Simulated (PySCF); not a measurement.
Isomers of C2H9NO2Si3, mass 162.994 u with the commonest isotopes. Method: B3LYP/def2-SVPD in PySCF (dipole) on a GFN2-xTB geometry, gas phase. One conformer each, none proved a minimum here; rigid rotors.

Task: Order these by rotational constant A, smallest first.
A. `[OH:1][Si@:2]1([N:3]([SiH3:4])[SiH3:5])[CH:6]=[CH:7][O:8]1` with H–O1–Si2–N3 -165°, O1–Si2–N3–Si4 -18°
B. `[N:1]#[C:2][Si@H:3]([SiH3:4])[O:5][CH2:6][O:7][SiH3:8]` with C2–Si3–O5–C6 67°, Si3–O5–C6–O7 16°, O5–C6–O7–Si8 -167°
C. `[OH:1][SiH2:2][O:3][Si@@H:4]1[CH:5]=[CH:6][SiH2:7][NH:8]1` with H–O1–Si2–O3 -6°, O1–Si2–O3–Si4 13°, Si2–O3–Si4–C5 81°

Result: B (1318 MHz), A (1751 MHz), C (2141 MHz).

Task: Order these by out-of-plane moment Σ m c² = (Ia + Ib − Ic)/2, smallest first.
A. `[N:1]#[C:2][Si@H:3]([SiH3:4])[O:5][CH2:6][O:7][SiH3:8]` with C2–Si3–O5–C6 67°, Si3–O5–C6–O7 16°, O5–C6–O7–Si8 -167°
B. `[OH:1][SiH2:2][O:3][Si@@H:4]1[CH:5]=[CH:6][SiH2:7][NH:8]1` with H–O1–Si2–O3 -6°, O1–Si2–O3–Si4 13°, Si2–O3–Si4–C5 81°
C. `[OH:1][Si@:2]1([N:3]([SiH3:4])[SiH3:5])[CH:6]=[CH:7][O:8]1` with H–O1–Si2–N3 -165°, O1–Si2–N3–Si4 -18°

Result: C (46.51 u·Å²), B (69.77 u·Å²), A (151.87 u·Å²).

Task: Order these by radius of gyration √(Σ m r²/M), largest first.
A. `[OH:1][Si@:2]1([N:3]([SiH3:4])[SiH3:5])[CH:6]=[CH:7][O:8]1` with H–O1–Si2–N3 -165°, O1–Si2–N3–Si4 -18°
B. `[N:1]#[C:2][Si@H:3]([SiH3:4])[O:5][CH2:6][O:7][SiH3:8]` with C2–Si3–O5–C6 67°, Si3–O5–C6–O7 16°, O5–C6–O7–Si8 -167°
C. `[OH:1][SiH2:2][O:3][Si@@H:4]1[CH:5]=[CH:6][SiH2:7][NH:8]1` with H–O1–Si2–O3 -6°, O1–Si2–O3–Si4 13°, Si2–O3–Si4–C5 81°

Result: B (2.251 Å), C (2.153 Å), A (2.088 Å).

```json
{"SMILES": "N#C[Si@H]([SiH3])OCO[SiH3]", "point group": "C1", "Ia (u·Å²)": "383.34", "Ib (u·Å²)": "594.34", "Ic (u·Å²)": "673.93", "κ": "-0.65", "μa (D)": "2.29", "μb (D)": "2.42", "μc (D)": "1.61"}
{"SMILES": "O[Si@]1(N([SiH3])[SiH3])C=CO1", "point group": "C1", "Ia (u·Å²)": "288.66", "Ib (u·Å²)": "468.49", "Ic (u·Å²)": "664.14", "κ": "-0.36", "μa (D)": "0.75", "μb (D)": "0.54", "μc (D)": "0.66"}
{"SMILES": "O[SiH2]O[Si@@H]1C=C[SiH2]N1", "point group": "C1", "Ia (u·Å²)": "236.06", "Ib (u·Å²)": "589.50", "Ic (u·Å²)": "686.01", "κ": "-0.83", "μa (D)": "1.99", "μb (D)": "0.49", "μc (D)": "0.43"}
```

Time and hardware: 3 timed runs behind this (TDDFT B3LYP/def2-SVPD; inputs of 17 atoms) needed 1.9 to 2.2 min of wall time each, on one thread of Arm Neoverse N1. The hosts were shared with other jobs.
